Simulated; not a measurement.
A set of 12 reactions (ligand exchange), with CCSD(T)/CBS values in kJ/mol:

| reaction | ΔE |
| --- | --- |
| `[F][Sn]([F])([F])[GeH3]` + `CSS` → `CS[S][GeH3]` + `[F][SnH]([F])[F]` | 20.2 |
| `CB(N)B(O)Cl` + `O[SiH3]` → `OB(Cl)O[SiH3]` + `CBN` | -142.4 |
| `CO[SiH](F)O[SiH3]` + `[NH2][AlH][Cl]` → `[SiH3][NH][AlH][Cl]` + `CO[SiH](O)F` | 53.2 |
| `[CH3][AlH][Cl]` + `BO` → `B[O][AlH][CH3]` + HCl | 30.1 |
| `C[O][Sn]([NH2])([F])[F]` + NH₃ → `[NH2][Sn]([NH2])([F])[F]` + CH₃OH | 14.2 |
| `FC[BH][AlH2]` + `C[SeH]` → `C[Se][BH][AlH2]` + `CF` | -94.8 |
| `B[Si](C)(C)F` + H₂Se → `C[Si](C)(F)[SeH]` + BH₃ | -95.2 |
| `C=C[SiH](O)Cl` + HBr → `C=C[SiH](Cl)Br` + H₂O | 2.9 |
| `[F][GeH2][C](F)(F)F` + H₂S → `[F][GeH2][SH]` + `FC(F)F` | -100.1 |
| `CB[SiH3]` + `[SH][AlH][SH]` → `[SiH3][S][AlH][SH]` + `BC` | -80.0 |
| `[BH2][GaH][SiH2]C` + HCl → `C[SiH2][GaH][Cl]` + BH₃ | -138.7 |
| `CO[SiH2][S][GeH3]` + `O[SiH](F)F` → `F[SiH](F)[O][GeH3]` + `CO[SiH2]S` | 14.4 |

Calculated with an electronic-structure code (gas phase, PBE0-D4/def2-TZVP geometries, no zero-point term in ΔE). CCSD(T)/CBS is the MP2 limit (def2-TZVPP, def2-QZVPP) plus CCSD(T) − MP2 in def2-TZVPP, frozen cores. This one scheme is used for every species. DFT in def2-TZVPP. Elements past krypton have def2 core potentials. For Br, Ga, Ge, Se, Sn outer-core shells are correlated without core-valence functions, which leaves a few kJ/mol of doubt a bond. Scalar relativity is left out up to krypton. Each species was taken in one conformer, which may not be the lowest. Close contacts that the SMILES don't draw, and that count in the energies: Al···F 2.14 Å in `FC[BH][AlH2]`.

Q: Give the mean, mean absolute and largest difference (level minus CCSD(T)/CBS, kJ/mol) for: PBE-D4, r2SCAN-D4, ωB97X-V, ωB97M-V, PBE, PBE0, HF/def2-TZVPP, MP2/def2-TZVPP, SCS-MP2/def2-TZVPP, CCSD/def2-TZVPP, HF/def2-QZVPP, MP2/def2-QZVPP, HF/CBS(def2), MP2/CBS(def2). (Best estimate.)

A: Computed: 
```tsv
level	mean	mean absolute	largest
PBE-D4	4.7	6.6	12.5
r2SCAN-D4	1.9	2.5	6.7
ωB97X-V	1.7	4.2	12.8
ωB97M-V	1.1	3.6	15.7
PBE	5.6	7.3	15.3
PBE0	2.3	4.7	9.9
HF/def2-TZVPP	-5.7	12.3	-32.3
MP2/def2-TZVPP	-4.3	4.7	-9.0
SCS-MP2/def2-TZVPP	-3.6	5.0	-11.5
CCSD/def2-TZVPP	-0.1	4.2	10.1
HF/def2-QZVPP	-5.7	12.7	-32.4
MP2/def2-QZVPP	-4.3	4.8	-11.0
HF/CBS(def2)	-5.7	12.8	-32.4
MP2/CBS(def2)	-4.3	5.4	-12.9
```

The largest T1 diagnostic in the set is 0.015, for `[F][SnH]([F])[F]` (customary mark 0.02).

CCSD(T)/CBS is a level of theory with its own doubt, and the functionals carry their triple-zeta basis error, so these figures describe this set and don't rank the functionals.

Wall times of runs on species here (2 to 13 atoms): PBE-D4/def2-TZVPP single point (46 runs), 0.2 to 5 s each on 2 to 4 threads, plus one NVIDIA H100 GPU for 3 of the runs; wB97X-V/def2-TZVPP single point (46 runs), 0.45 to 16 s each on 2 to 4 threads, plus one NVIDIA H100 GPU for 3 of the runs; MP2/def2-QZVPP single point (32 runs), 4.3 to 43 s each on 2 to 4 threads, plus one NVIDIA H100 GPU for 4 of the runs; PBE0-D4/def2-TZVP vibrational analysis (42 runs), 0.8 s to 4.2 min each on 2 to 4 threads, plus one NVIDIA H100 GPU for 3 of the runs. They ran on various AMD EPYC, Arm Neoverse and Intel Xeon processors (where recorded). Some hosts and some GPUs were shared, and the program was a development build.
